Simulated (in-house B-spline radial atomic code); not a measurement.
Successive ionisation energies of radon; each step leads to the configuration of the next row (after the last: [Ar] 3d5). Dirac energy differences include first-order Breit, QED and recoil terms. NIST's values go from ground level to ground level; the uncertainty of those that are theory runs from under 0.1 % in few-electron ions to several per cent in heavy many-electron ones. Computed with an all-electron radial atomic-structure program (B-spline basis): Dirac-Hartree-Fock, average of the configuration, finite nuclei.

| ion | configuration | ionisation energy (eV) | tabulated value (eV) | tabulated kind | computed minus tabulated (eV) | highest orbital | largest mean radius (bohr) |
| --- | --- | --- | --- | --- | --- | --- | --- |
| Rn46+ | [Kr] 4d4 | 2442.6 | 2467 | tabulated theory | -24 | 4d5/2 | 0.34805 |
| Rn47+ | [Kr] 4d3 | 2510.5 | 2535 | tabulated theory | -24 | 4d5/2 | 0.34642 |
| Rn48+ | [Kr] 4d2 | 2579.1 | 2606 | tabulated theory | -27 | 4d5/2 | 0.34481 |
| Rn49+ | [Kr] 4d1 | 2648.3 | 2674 | tabulated theory | -26 | 4d5/2 | 0.34321 |
| Rn50+ | [Ar] 3d10 4s2 4p6 | 3014.1 | 2944 | tabulated theory | 70 | 4p3/2 | 0.34162 |
| Rn51+ | [Ar] 3d10 4s2 4p5 | 3083.0 | 3010 | tabulated theory | 73 | 4p3/2 | 0.33982 |
| Rn52+ | [Ar] 3d10 4s2 4p4 | 3152.3 | 3082 | tabulated theory | 70 | 4p3/2 | 0.33824 |
| Rn53+ | [Ar] 3d10 4s2 4p3 | 3222.1 | 3149 | tabulated theory | 73 | 4p3/2 | 0.33667 |
| Rn54+ | [Ar] 3d10 4s2 4p2 | 3292.4 | 3433 | tabulated theory | -141 | 4p3/2 | 0.33512 |
| Rn55+ | [Ar] 3d10 4s2 4p1 | 3363.2 | 3510 | tabulated theory | -147 | 4p3/2 | 0.33359 |
| Rn56+ | [Ar] 3d10 4s2 | ? | ? | tabulated theory | ? | ? | ? |
| Rn57+ | [Ar] 3d10 4s1 | 3776.0 | 3777 | semi-empirical | -1 | 4s1/2 | 0.31443 |
| Rn58+ | [Ar] 3d10 | ? | ? | tabulated theory | ? | ? | ? |
| Rn59+ | [Ar] 3d9 | 6381.9 | 6318 | tabulated theory | 64 | 3d5/2 | 0.1643 |
| Rn60+ | [Ar] 3d8 | ? | ? | tabulated theory | ? | ? | ? |
| Rn61+ | [Ar] 3d7 | 6702.4 | 6646 | tabulated theory | 56 | 3d5/2 | 0.16268 |
| Rn62+ | [Ar] 3d6 | 6865.1 | 6807 | tabulated theory | 58 | 3d5/2 | 0.16188 |

(1) Fill in the row of Rn56+.

(2) Fill in the row of Rn58+.

(3) Fill in the row of Rn60+.

(4) Where is the largest jump?

Where a p, d or f electron is removed, the computed value is a mean over both j, so it misses the tabulated one by a part of the spin-orbit splitting; averaging over terms and missing correlation add to the gap, relatively most at low charge.

Answers

(1) ionisation energy (eV): 3699.2; tabulated value (eV): 3699; computed minus tabulated (eV): 0; highest orbital: 4s1/2; largest mean radius (bohr): 0.31582.

(2) ionisation energy (eV): 6224.0; tabulated value (eV): 6169; computed minus tabulated (eV): 55; highest orbital: 3d5/2; largest mean radius (bohr): 0.16512.

(3) ionisation energy (eV): 6541.4; tabulated value (eV): 6476; computed minus tabulated (eV): 65; highest orbital: 3d5/2; largest mean radius (bohr): 0.16349.

(4) From Rn57+ to Rn58+, by a factor of 1.65 (3776 to 6224 eV); the highest orbital goes from 4s1/2 to 3d5/2.

Timing: 18 timed runs behind this needed 0.42 to 1.1 s of wall time each (median 0.61 s), on one thread (processor not recorded).
